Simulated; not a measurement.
Cost and result up the ladder for Ga(OMe2)F3 (C₂H₆F₃GaO) (13 atoms). Charge 0, multiplicity 1. Geometry: PBE-D4/def2-SVP.

```xyz
13

Ga    0.0609    0.4550   -1.7834
O     0.2550    0.1355    0.2186
C     0.7022   -1.1683    0.6282
C    -0.7106    0.7701    1.0745
H     1.4400   -1.4851   -0.1316
H    -0.1493   -1.8811    0.6623
H     1.1830   -1.0947    1.6255
H    -1.6397    0.1636    1.1332
H    -0.2733    0.9035    2.0855
H    -0.9203    1.7529    0.6139
F    -0.1779    2.2073   -1.7177
F    -1.3785   -0.5150   -2.1268
F     1.6085   -0.2438   -2.2820
```

The program on 4 threads of Arm Neoverse V2 on a shared host. Times are rough, and most runs start from the orbitals of an earlier one. ωB97X-V/def2-TZVP serves as the yardstick here, not as an exact answer. Differences are given only for rows in sets of like size (and for xTB, whose basis is part of the method), since another set adds its own error. Binding counts from free atoms at the same level (Ga doublet, O triplet, C triplet, H doublet, F doublet; other spins of the atoms weren't run), without zero-point energy or a counterpoise term.

B3LYP takes the VWN-RPA correlation. Correlated methods freeze 15 core orbitals; core or outer-core shells of Ga are correlated, in sets that lack core-valence functions. The rows differ in basis, and correlated rows in double-zeta sets carry the largest basis error.

Correlated methods converge slowly with the basis, most of all in double-zeta sets.

```
                          level  functions  wall time
                PBE-D4/def2-SVP        146      1.6 s
               PBE0-D4/def2-SVP        146      2.1 s
               PBE-D4/def2-TZVP        270      2.8 s
            revPBE-D4/def2-TZVP        270      2.8 s
             B3LYP-D4/def2-TZVP        270      4.8 s
                  MP2/def2-TZVP        270        5 s
              PBE-D4/def2-TZVPD        342      5.5 s
           revPBE-D4/def2-TZVPD        342      5.5 s
            r2SCAN-D4/def2-TZVP        270      6.5 s
PBE0-D4/def2-TZVP (with forces)        270        8 s
             PBE0-D4/def2-TZVPD        342      8.5 s
              ωB97X-V/def2-TZVP        270       12 s
               CCSD(T)/def2-SVP        146       44 s
```

Q: Estimate what each level gives for the binding energy per atom (eV).

A: 
| level | binding energy per atom (eV) | difference from ωB97X-V/def2-TZVP (eV) |
| --- | --- | --- |
| PBE-D4/def2-SVP | 4.00 | – |
| PBE0-D4/def2-SVP | 3.90 | – |
| PBE-D4/def2-TZVP | 3.95 | 0.06 |
| revPBE-D4/def2-TZVP | 3.84 | -0.06 |
| B3LYP-D4/def2-TZVP | 3.85 | -0.04 |
| MP2/def2-TZVP | 3.89 | 0.00 |
| PBE-D4/def2-TZVPD | 3.95 | 0.06 |
| revPBE-D4/def2-TZVPD | 3.83 | -0.06 |
| r2SCAN-D4/def2-TZVP | 3.89 | 0.00 |
| PBE0-D4/def2-TZVP (with forces) | 3.85 | -0.04 |
| PBE0-D4/def2-TZVPD | 3.86 | -0.04 |
| ωB97X-V/def2-TZVP | 3.89 | 0.00 |
| CCSD(T)/def2-SVP | 3.73 | – |
